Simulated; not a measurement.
The numbers below are computed, except where a source is named.
All-electron atom: Bk I in [Rn] 5f9 7s2.

Level of theory: scalar-relativistic Kohn-Sham, BLYP, spin-unpolarised, spherical densities, finite nucleus; Fermi nuclear charge, rms radius 5.82 fm (estimated from 0.836 A^(1/3) + 0.57 fm) (a radial shooting solver on a logarithmic mesh with Libxc functionals).

Energy parts (hartree):
| part | energy |
|---|---|
| total | -32049.4504 |
| kinetic | 38543.6975 |
| electron-nucleus | -81913.9253 |
| Hartree | 11841.8780 |
| exchange-correlation | -521.1007 |

Orbitals (lengths in bohr, moments of r in powers of bohr; <r^-3> diverges for s and p1/2; r(max) is where P^2 peaks):
| orbital | occ. | eigenvalue (hartree) | <1/r> | <r^-3> | r(max) | <r^4> |
|---|---|---|---|---|---|---|
| 1s | 2 | -4853.429 | 135.3 | - | 0.007360 | 1.471e-07 |
| 2s | 2 | -926.4189 | 31.93 | - | 0.04444 | 0.00001959 |
| 2p | 6 | -754.9386 | 25.86 | 59700 | 0.03857 | 0.00001886 |
| 3s | 2 | -237.8279 | 11.71 | - | 0.1262 | 0.0006890 |
| 3p | 6 | -190.8023 | 10.02 | 14790 | 0.1303 | 0.0008567 |
| 3d | 10 | -153.1809 | 9.237 | 1562 | 0.1068 | 0.0006664 |
| 4s | 2 | -62.40114 | 5.128 | - | 0.2803 | 0.01355 |
| 4p | 6 | -47.06843 | 4.448 | 3999 | 0.3021 | 0.01932 |
| 4d | 10 | -32.75439 | 4.016 | 389.0 | 0.3047 | 0.02389 |
| 4f | 14 | -18.00311 | 3.677 | 88.89 | 0.2619 | 0.02527 |
| 5s | 2 | -14.13416 | 2.356 | - | 0.5742 | 0.2278 |
| 5p | 6 | -9.26717 | 2.014 | 1005 | 0.6407 | 0.3821 |
| 5d | 10 | -4.45271 | 1.685 | 81.27 | 0.7173 | 0.7540 |
| 5f | 9 | -0.12361 | 1.092 | 8.750 | 0.8971 | 11.34 |
| 6s | 2 | -1.98720 | 0.9960 | - | 1.211 | 5.665 |
| 6p | 6 | -0.86524 | 0.7655 | 148.6 | 1.471 | 16.08 |
| 7s | 2 | -0.14128 | 0.3137 | - | 3.312 | 529.5 |

The highest occupied level is 5f at -3.364 eV. Summed over all electrons, <r^2> = 92.77 bohr^2, which gives a Langevin (diamagnetic) susceptibility term of -73.5 x 10^-6 cm^3/mol. The electron density at the nucleus is 1.055e+07 e/bohr^3 (large components only). The density falls to 0.001 e/bohr^3 at r = 5.10 bohr.

The calculation behind this took 0.25 s on one thread (processor not recorded).
